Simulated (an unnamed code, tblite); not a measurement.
Cost and result up the ladder for trans-[CoCl2(en)2]+ (C4H16Cl2CoN4⁺) (27 atoms). The state is a singlet with charge 1. Geometry: r2SCAN-D4/def2-SVP.

```xyz
27

Co    0.000    0.000    0.000
Cl    0.298    0.054    2.222
Cl   -0.298   -0.054   -2.222
N    -1.707    0.944    0.204
C    -2.810   -0.031    0.020
C    -2.384   -1.309    0.708
N    -1.040   -1.653    0.181
H    -1.725    1.331    1.156
H    -1.810    1.713   -0.465
H    -3.762    0.351    0.422
H    -2.924   -0.192   -1.063
H    -2.277   -1.150    1.792
H    -3.107   -2.123    0.541
H    -1.117   -2.065   -0.757
H    -0.588   -2.332    0.801
N     1.707   -0.945   -0.208
C     2.716    0.014   -0.722
C     2.478    1.326   -0.007
N     1.041    1.654   -0.178
H     1.977   -1.286    0.723
H     1.634   -1.745   -0.843
H     3.743   -0.354   -0.567
H     2.540    0.122   -1.803
H     2.661    1.220    1.073
H     3.127    2.127   -0.397
H     0.865    2.019   -1.122
H     0.764    2.363    0.506
```

The unnamed code on 2 threads of AMD EPYC 7R13 on a shared host and a share (18 GiB) of an NVIDIA H100 80GB HBM3; xTB runs through tblite. Times are rough, summed over both states, and most runs start from the orbitals of an earlier one. No level here is sound enough to serve as a yardstick. The other state is a triplet at its own geometry.

The xTB rows come from tblite. Correlated methods freeze 23 core orbitals; core or outer-core shells of Co are correlated, in sets that lack core-valence functions. Single mean-field runs in def2-TZVP are fitted with def2-universal-jkfit. The name describes the singlet; other states may take another shape.

Run but left out: HF/STO-3G (singlet: restricted singlet, unstable in another Hartree–Fock run and untested here); HF/def2-TZVP, MP2/def2-TZVP (singlet: restricted singlet, unstable towards broken spin symmetry).

Correlated methods converge slowly with the basis.

xTB has no spin-polarisation term.

| level | functions | wall time |
| --- | --- | --- |
| GFN2-xTB | 75 | – |
| GFN1-xTB | 91 | – |
| RPA@PBE/def2-TZVP | 463 | 12 s |
| PBE-D4/def2-TZVP (with forces) | 463 | 12 s |
| B97M-V/def2-TZVP | 463 | 14 s |
| PBE0-D4/def2-TZVP | 463 | 14 s |
| r2SCAN-D4/def2-TZVP | 463 | 16 s |
| r2SCANh-D4/def2-TZVP (with forces) | 463 | 18 s |

Estimate what each level gives for the triplet − singlet (eV).


| level | triplet − singlet (eV) | remarks |
| --- | --- | --- |
| GFN2-xTB | 1.17 | – |
| GFN1-xTB | 1.69 | – |
| RPA@PBE/def2-TZVP | 0.93 | restricted SCF unstable in HF (singlet) |
| PBE-D4/def2-TZVP (with forces) | 1.00 | restricted SCF unstable in HF (singlet) |
| B97M-V/def2-TZVP | 1.10 | restricted SCF unstable in HF (singlet) |
| PBE0-D4/def2-TZVP | 0.76 | restricted SCF unstable in HF (singlet) |
| r2SCAN-D4/def2-TZVP | 0.95 | restricted SCF unstable in HF (singlet) |
| r2SCANh-D4/def2-TZVP (with forces) | 0.84 | restricted SCF unstable in HF (singlet) |
